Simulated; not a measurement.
Consider the redistribution: `[SiH3][N]([SiH3])[Mg][N]([SiH3])[SiH3]` + `BC` → `[MgH][N]([SiH3])[SiH3]` + `CBN([SiH3])[SiH3]`.

Computed with an electronic-structure code on PBE0-D4/def2-TZVP structures; ΔE is electronic, products minus reactants. CCSD(T)/CBS is the MP2 limit (def2-TZVPP, def2-QZVPP) plus CCSD(T) − MP2 in def2-TZVPP, frozen cores. This one scheme is used for every species. Functionals use def2-TZVPP. HSE06 is defined as in plane-wave codes. For Mg outer-core shells are correlated without core-valence functions, which leaves a few kJ/mol of doubt a bond. Each species was taken in one conformer, which may not be the lowest.

Q: Is it downhill or uphill in electronic energy at CCSD(T)/CBS, and by how much? (An estimate is asked.)

A: the program gave: Downhill: ΔE = -3.7 kcal/mol.

Q: What do these levels give: r2SCAN-D4, B97M-V, r2SCAN0-D4, BHLYP-D4, ωB97X-V, ωB97M-V, revPBE, BLYP, HSE06, BHLYP, LC-ωPBE, MP2/CBS(def2)? (Best estimate.)

A: Computed: r2SCAN-D4 -6.2, B97M-V -11.2, r2SCAN0-D4 -6.4, BHLYP-D4 -7.6, ωB97X-V -7.8, ωB97M-V -8.6, revPBE -7.2, BLYP -8.0, HSE06 -8.0, BHLYP -7.5, LC-ωPBE -7.4, MP2/CBS(def2) -2.7 kcal/mol.

Largest T1 diagnostic among the species: 0.012.

The D4 term adds −0.8 kcal/mol with B3LYP and −0.2 kcal/mol with PBE0; it sums over pairs of atoms, weighted by their polarisabilities, and B3LYP, whose exchange is more repulsive, gets the larger term. At CCSD(T), def2-SVP lies −6.2 kcal/mol from the extrapolated value and def2-TZVPP −3.2 kcal/mol. Leaving LDA and LC-ωPBE aside and taking each functional with its dispersion term where it has one, the values spread over 5.1 kcal/mol, from B97M-V to r2SCAN-D4. LDA lies −4.2 kcal/mol from PBE without D4.

B3LYP here is the variant with VWN-RPA as its local correlation; programs differ in this.

Wall times of runs on species here (7 to 19 atoms): LC-wPBE/def2-TZVPP single point (4 runs), 1.5 to 10 s each on 2 to 4 threads, plus one NVIDIA H100 GPU for 2 of the runs; PBE0-D4/def2-TZVP vibrational analysis (3 runs), 38 s to 3.5 min each on 2 to 4 threads, plus one NVIDIA H100 GPU for one of the runs. They ran on AMD EPYC 7R13 or Arm Neoverse V1 (where recorded). Some hosts and some GPUs were shared with other jobs. The program was a development build.
